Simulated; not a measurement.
HfCp2(NCS)2 (C₁₂H₁₀HfN₂S₂). Charge 0, multiplicity 1. Geometry PBE-D4/def2-SVP, basis def2-TZVP.

```json
{"run": "A", "HOMO (eV)": "-7.87", "LUMO (eV)": "-1.22"}
{"run": "B", "HOMO (eV)": "-5.91", "LUMO (eV)": "-2.80"}
{"run": "C", "HOMO (eV)": "-6.71", "LUMO (eV)": "-2.20"}
{"run": "D", "HOMO (eV)": "-6.32", "LUMO (eV)": "-2.55"}
{"run": "E", "HOMO (eV)": "-9.15", "LUMO (eV)": "-0.27"}
{"run": "F", "HOMO (eV)": "-5.69", "LUMO (eV)": "-2.91"}
```

In the def2 sets Hf takes a core potential; there is no spin–orbit coupling. LC-ωPBE has ω = 0.4 bohr⁻¹. HSE06 is defined as in plane-wave codes, on full-range PBE exchange. Single mean-field runs in def2-TZVP are fitted with def2-universal-jkfit.

Q: The runs used CAM-B3LYP, HSE06, LC-ωPBE, PBE, PBE0, r2SCAN. Estimate which is which.

A: A CAM-B3LYP (range-separated); B r2SCAN (0 % exact exchange); C PBE0 (25 % exact exchange); D HSE06 (range-separated); E LC-ωPBE (range-separated); F PBE (0 % exact exchange). Exact exchange lowers occupied and raises empty levels; among semilocal functionals meta-GGAs tend to open the gap a little, and such runs are hard to tell apart. The gap grows from 2.78 eV (PBE) to 8.88 eV (LC-ωPBE).

Timing: 6 timed runs behind this (inputs of 27 atoms) took 3.5 to 4.3 s of wall time each (median 3.9 s), on one NVIDIA H100 GPU, with 2 threads of AMD EPYC 7R13. For example: LC-wPBE/def2-TZVP single point, 4 s; PBE-D4/def2-TZVP single point, 4.1 s. This isn't a like-for-like benchmark. The hosts and some GPUs were shared, and the program was a development build.
